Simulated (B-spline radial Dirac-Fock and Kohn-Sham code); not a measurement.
Level of theory: relaxed Dirac-Fock hole states (ΔSCF) with Breit and QED corrections and a finite nucleus; a B-spline atomic structure program. Free atoms and ions in their tabulated ground configurations, energies from the vacuum level.

Q: Order these levels by binding energy, lowest first.
A. Co²⁺ 2p3/2
B. Mo³⁺ 3s
C. Pu⁴⁺ 4f5/2
D. Pa⁶⁺ 4f5/2
E. Er⁷⁺ 4s
F. Bh⁶⁺ 4f5/2

A: D (448.3 eV), C (489.4 eV), B (552.1 eV), E (575.3 eV), A (815.1 eV), F (906.6 eV).

Q: Order these levels by binding energy, lowest first.
A. Re⁵⁺ 4f5/2
B. Cf⁶⁺ 5f
C. I 4p1/2
D. Nb⁴⁺ 4p3/2
E. Os⁶⁺ 5p3/2
F. Fm²⁺ 6s

A: F (83.46 eV), D (85.68 eV), B (91.48 eV), A (115.5 eV), E (132.9 eV), C (153.5 eV).

Q: Order these levels by binding energy, lowest first.
A. U⁺ 5d3/2
B. Eu⁴⁺ 5p1/2
C. Te⁴⁺ 4p1/2
D. Cd⁴⁺ 4p1/2
E. Hg⁵⁺ 5p3/2
F. Lu⁺ 5s

A: B (75.19 eV), F (80.07 eV), A (120.4 eV), D (138.8 eV), E (141.1 eV), C (183.9 eV).

Q: Order these levels by binding energy, lowest first.
A. C⁴⁺ 1s
B. Dy³⁺ 4s
C. Db⁵⁺ 5p3/2
D. Bh³⁺ 5s
E. Cf⁷⁺ 5d3/2
F. Pm⁶⁺ 4s

A: E (255.4 eV), A (390.9 eV), C (407.2 eV), F (436.9 eV), B (460.3 eV), D (668.4 eV).

Values without a named source are computed, but for edge energies of neutral atoms, which are taken from tables.
